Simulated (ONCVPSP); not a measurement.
## PW91 ONCV dataset for Be (Z = 4), scalar-relativistic all-electron reference.

| Item | Value |
| --- | --- |
| Element | Be (Z = 4) |
| Generator | ONCVPSP 4.0.1 |
| Type | optimised norm-conserving Vanderbilt (ONCV) |
| Functional | PW91 |
| Relativity | scalar-relativistic |
| Frozen core | none |
| Valence charge | 4 |
| Reference configuration | 1s2 2s1 (charge +1) |
| Partial waves | 1s+2s: rc 0.75 bohr, ncon 3, nbas 6, qcut 18.7 1/bohr, 2 projectors; p scattering state at 0.38 Ha: rc 0.70 bohr, ncon 3, nbas 7, qcut 9.6 1/bohr, 2 projectors, debl 1.2 Ha; d scattering state at 0.24 Ha: rc 0.60 bohr, ncon 3, nbas 6, qcut 14.7 1/bohr, local |
| Local potential | the d channel |
| Core correction | none |

All-electron outer shells of the reference configuration (PW91, scalar-relativistic, ld1.x):

```json
{"shell": "1s", "level (eV)": "-118.04", "outermost node (bohr)": "–", "outermost maximum (bohr)": "0.27"}
{"shell": "2s", "level (eV)": "-13.73", "outermost node (bohr)": "0.59", "outermost maximum (bohr)": "1.89"}
```

Task: Does the generator finish with these settings?

Result: Yes, a potential is produced and its reference levels are reproduced.

Task: Estimate the cutoffs (Ha) at which the residual kinetic energy of the hardest occupied pseudo-wave falls to 1 and 0.1 mHa per electron.

Result: 108 Ha and 128 Ha.

Task: What does a ghost test show?

Result: No bound ghost flagged; no localised positive-energy state flagged.

Task: Which valence shell sets the plane-wave cutoff?

Result: 1s: 108 Ha for 1 mHa per electron, against 84 Ha for 2s.

Task: Tests: 1s2 2s2; 1s2 2s0; 1s2 2s1.5; 1s1 2s2. Which has the largest error in its energy relative to the reference configuration, and how large is it?

Result: 1s1 2s2, with +688 meV (all-electron minus pseudo) on +118.94 eV.

The ONCVPSP run behind this took 4.5 s of wall time on one thread (processor not recorded).
